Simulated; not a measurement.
The numbers below are computed, except where a source is named.
Species: Cf XCIII. Configuration: [He] 2s2 2p2 (the NIST ground configuration). Code: a radial shooting solver on a logarithmic mesh with Libxc functionals. Model: scalar-relativistic Kohn-Sham, LDA (Slater exchange, VWN5 correlation), spin-polarised, spherical densities, finite nucleus; open shells are filled with parallel spins first (spin-orbit coupling, left out, can overturn this in heavy ions); Fermi nuclear charge, rms radius 5.84 fm (estimated from 0.836 A^(1/3) + 0.57 fm).

Normalised radial functions P(r) = r R(r), r in bohr:

```
   r/bohr * 2p down (the largest magnitude, 4.42, reaches the edge; | marks zero)
 0.000784 *
0.0009653 |*
 0.001188 |*
 0.001475 |*
 0.001816 | *
 0.002236 | *
 0.002775 |  *
 0.003417 |   *
 0.004207 |     *
 0.005221 |       *
 0.006428 |          *
 0.007978 |              *
 0.009822 |                   *
  0.01209 |                        *
  0.01501 |                               *
  0.01848 |                                      *
  0.02275 |                                             *
  0.02824 |                                                   *
  0.03477 |                                                      *
   0.0428 |                                                     *
  0.05312 |                                                *
  0.06541 |                                      *
  0.08053 |                           *
  0.09995 |               *
   0.1231 |       *
   0.1515 |  *
    0.188 |*
   0.2315 *
    0.285 *
   0.3538 *
```

2p down (empty): eigenvalue -32046 eV, 0 radial nodes, <r> = 0.0476 bohr, 90 % of the charge inside 0.0777 bohr.

Time and hardware: the run behind this took 0.07 s of wall time on one thread (processor not recorded).
